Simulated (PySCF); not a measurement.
C$_{2}$H$_{7}$BClF$_{2}$N (SMILES CNC.FB(F)Cl), singlet, at a GFN2-xTB geometry. Base run: CASSCF(2,2)/STO-3G run with PySCF.

PySCF was given this input:
```python
from pyscf import gto, scf, mcscf
import numpy

mol = gto.Mole()
mol.atom = '''
    B     0.62530495    0.10853760   -0.06797484
    F     1.43636938   -0.61845083   -0.87845974
    F     1.06491025    0.13680137    1.21229622
    Cl    0.21555542    1.75645668   -0.76116157
    C    -1.81157224   -0.07279091    0.83356903
    N    -0.82662113   -0.72348287   -0.03656042
    C    -0.61527648   -2.12566397    0.34070605
    H    -2.76198649   -0.60559080    0.80728613
    H    -1.42375816   -0.06394581    1.85056455
    H    -1.95102770    0.95526017    0.50588037
    H    -1.16363782   -0.68443827   -0.99910406
    H    -1.55393745   -2.67910670    0.31421718
    H    -0.20116156   -2.15452501    1.34693434
    H     0.10046555   -2.58015048   -0.34041373
'''
mol.basis = 'sto-3g'
mol.verbose = 3
mol.build()

mf = scf.RHF(mol)
mf.kernel()
mc = mcscf.CASSCF(mf, 2, 2)
mc.fix_spin_(ss=0.0)
mc.kernel()
occ = numpy.linalg.eigvalsh(mc.fcisolver.make_rdm1(mc.ci, mc.ncas, mc.nelecas))[::-1]
ss = mc.fcisolver.spin_square(mc.ci, mc.ncas, mc.nelecas)[0]
print('natural occupations', occ.round(4), ' <S^2>', round(ss, 4))
```

Variants of this job, named by their change:

```tsv
change	ΔE vs base (kcal/mol)	natural occupations	<S^2> of the state	core-seconds (rough)	outcome
base	0.000	1.99 0.01	0.00	20	converged
start = MP2 natural orbitals	(withheld)	(withheld)	0.00	6	converged
solver = newton	0.000	1.99 0.01	0.00	4	converged
active space = 10 electrons, 8 orbitals	-	-	-	-	not converged
orbitals = fixed (CASCI)	5.37	2.00 0.00	0.00	1	converged
fix_spin_ = off	0.000	1.99 0.01	0.00	10	converged
conv_tol = 1e-5	5.37	2.00 0.00	0.00	1	converged
active space = 6 electrons, 5 orbitals	(withheld)	(withheld)	0.00	7	converged
correction = SC-NEVPT2	-142.8	1.99 0.01	0.00	10	converged
state_average = 2 states	11.73	-	-	2	converged
active space = 8 electrons, 7 orbitals	(withheld)	(withheld)	0.00	10	converged
```

Task: What belongs in the gaps?

Result: 
- start = MP2 natural orbitals, ΔE vs base (kcal/mol): -4.22
- start = MP2 natural orbitals, natural occupations: 1.98 0.02
- active space = 6 electrons, 5 orbitals, ΔE vs base (kcal/mol): -6.93
- active space = 6 electrons, 5 orbitals, natural occupations: 2.00 1.99 1.99 0.01 0.01
- active space = 8 electrons, 7 orbitals, ΔE vs base (kcal/mol): -20.65
- active space = 8 electrons, 7 orbitals, natural occupations: 1.99 1.99 1.99 1.98 0.02 0.01 0.01

Active orbitals are taken around the Fermi level unless the row says otherwise; CASSCF can end in different local minima, and two programs can end on different orbitals. State-averaged rows give the lowest state.
